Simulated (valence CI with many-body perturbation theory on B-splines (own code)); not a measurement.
Values are calculated unless marked as measured or tabulated.
At LII: magnetic and hyperfine properties of the levels

Level of theory: relativistic CI+MBPT: six valence electrons over a frozen Dirac-Fock core [Ar] 3d10, a basis of 9 s, 9 p, 8 d, 6 f, 3 g, 1 h functions for each j, with the one-electron correlation potential Σ1, the two-electron term Σ2, the three-electron term Σ3, Breit, model QED; selected CI, second order for the rest, scaled by the run's own slope (own B-spline code, finite nucleus).

No measured spectrum was set against this ion. As an estimate, large intervals hold to a few tenths of a per cent, small ones and those within an open d or f shell to about a per cent. Among the levels kept, up to 630 cm⁻¹ of a level comes from second order outside the variational space, and about a tenth of that is noise between levels of different J, which matters for small intervals.

A/g_I is the dipole constant over the nuclear g factor μ/I (μ in nuclear magnetons, uniformly magnetised nucleus), B/Q the quadrupole constant per barn. Both hold the static response of the core; the bare values leave it out. Large factors of s and p1/2 electrons are usually good to 5 to 10 %; those of open d and f shells near neutrality can be off by tens of per cent, and small factors of p3/2, d and f electrons come from cancelling terms and can be off by a factor of two or in sign, in half-filled shells by more. B is blank for J = 1/2, where it vanishes, and for nearly pure S terms. Energies count from the lowest level. Levels with J = 0 are left out.

Levels are named by their leading jj configuration (3d3/2^4 stands for four electrons in 3d with j = 3/2), which in mixed levels can hold well under half, so a name can repeat and another be missing. Letters in brackets count levels of one name in rising energy.

| Level | E (eV) | g | A/g_I (MHz) | A/g_I bare | B/Q (MHz/b) | B/Q bare |
| --- | --- | --- | --- | --- | --- | --- |
| (4s^2 4p1/2^2 4p3/2^2) J=2 | 0.00 | 1.336 | 97900 | 94300 | 14900 | 14500 |
| (4s^2 4p1/2^2 4p3/2 4d3/2) J=2 | 193.36 | 1.047 | 74700 | 72900 | -3140 | -3020 |
| (4s^2 4p1/2 4p3/2^3) J=1 | 196.52 | 1.495 | -150000 | -148000 | -102000 | -99600 |
| (4s^2 4p1/2^2 4p3/2 4d3/2) J=1 | 197.70 | 1.114 | 67300 | 65900 | -91200 | -89000 |
| (4s^2 4p1/2^2 4p3/2 4d3/2) J=3 | 198.29 | 1.094 | 72600 | 71000 | 217000 | 212000 |
| (4s^2 4p1/2 4p3/2^3) J=2 | 201.86 | 1.151 | 349000 | 339000 | -220000 | -214000 |
| (4s^2 4p1/2^2 4p3/2 4d5/2) J=4 | 237.02 | 1.255 | 47800 | 46700 | 223000 | 217000 |
| (4s^2 4p1/2^2 4p3/2 4d5/2) J=2 | 241.17 | 1.244 | 40800 | 40500 | -133000 | -129000 |
| (4s^2 4p1/2^2 4p3/2 4d5/2) J=3 | 254.19 | 1.202 | 42800 | 42000 | -2450 | -1960 |
| (4s^2 4p1/2^2 4p3/2 4d5/2) J=1 | 258.95 | 1.054 | -43700 | -40100 | 27600 | 27000 |
| (4s 4p1/2^2 4p3/2^3) J=2 | 329.87 | 1.480 | 824000 | 800000 | -199000 | -194000 |
| (4s 4p1/2^2 4p3/2^3) J=1 | 344.97 | 1.176 | -601000 | -584000 | -75900 | -73700 |
| (4s^2 4p1/2 4p3/2^2 4d3/2) J=2 [a] | 384.35 | 1.033 | 187000 | 182000 | -105000 | -102000 |
| (4s^2 4p1/2 4p3/2^2 4d3/2) J=1 [a] | 384.40 | 1.001 | 159000 | 155000 | -27800 | -27300 |
| (4s^2 4p1/2 4p3/2^2 4d3/2) J=3 [a] | 389.08 | 1.079 | 182000 | 177000 | -1700 | -1430 |
| (4s^2 4p1/2^2 4d3/2^2) J=2 | 390.43 | 0.762 | 49400 | 49600 | 1620 | 1590 |
| (4s^2 4p1/2 4p3/2^2 4d3/2) J=4 | 393.88 | 1.050 | 205000 | 200000 | 34700 | 34400 |
| (4s^2 4p1/2 4p3/2^2 4d3/2) J=2 [b] | 400.75 | 0.812 | 283000 | 276000 | 116000 | 113000 |
| (4s^2 4p1/2 4p3/2^2 4d3/2) J=3 [b] | 411.14 | 1.190 | 16600 | 16200 | 25600 | 25100 |
| (4s^2 4p1/2 4p3/2^2 4d3/2) J=2 [c] | 412.64 | 1.261 | 127000 | 123000 | 659 | 279 |
| (4s^2 4p1/2 4p3/2^2 4d3/2) J=1 [b] | 414.21 | 1.524 | 245000 | 236000 | 16000 | 15600 |
| (4s^2 4p1/2 4p3/2^2 4d3/2) J=1 [c] | 423.14 | 0.867 | -222000 | -214000 | 10200 | 10300 |
| (4s^2 4p1/2 4p3/2^2 4d5/2) J=3 [a] | 426.14 | 1.303 | -77700 | -75400 | 25700 | 25300 |
| (4s^2 4p1/2 4p3/2^2 4d5/2) J=4 [a] | 426.37 | 1.301 | -42400 | -41000 | 71300 | 69800 |
| (4s^2 4p1/2 4p3/2^2 4d5/2) J=4 [b] | 433.46 | 1.178 | 176000 | 171000 | 4580 | 4710 |
| (4s^2 4p1/2 4p3/2^2 4d5/2) J=1 [a] | 435.32 | 0.935 | 515000 | 503000 | 4350 | 4270 |
| (4s^2 4p1/2 4p3/2^2 4d5/2) J=5 | 435.41 | 1.193 | 159000 | 155000 | 41900 | 41300 |
| (4s^2 4p1/2^2 4d3/2 4d5/2) J=3 | 437.22 | 1.078 | 31100 | 31400 | 6670 | 6580 |
| (4s^2 4p1/2^2 4d3/2 4d5/2) J=4 | 440.92 | 1.047 | 34500 | 34700 | 72600 | 71400 |
| (4s^2 4p1/2^2 4d3/2 4d5/2) J=2 | 442.10 | 1.154 | 30800 | 31000 | -20800 | -20600 |
| (4s^2 4p1/2^2 4d3/2 4d5/2) J=1 | 444.94 | 1.521 | 15500 | 15500 | 10000 | 9950 |
| (4s^2 4p1/2 4p3/2^2 4d5/2) J=2 [a] | 444.98 | 1.282 | -146000 | -141000 | 186000 | 181000 |
| (4s^2 4p1/2 4p3/2^2 4d5/2) J=3 [b] | 449.03 | 1.119 | 203000 | 199000 | 221000 | 215000 |
| (4s^2 4p1/2 4p3/2^2 4d5/2) J=2 [b] | 453.82 | 1.091 | 179000 | 175000 | 21800 | 21400 |

Timing: the calculation behind this took 16 min on one thread of Intel Xeon at 2.3 GHz. The host was shared, so the time is rough.
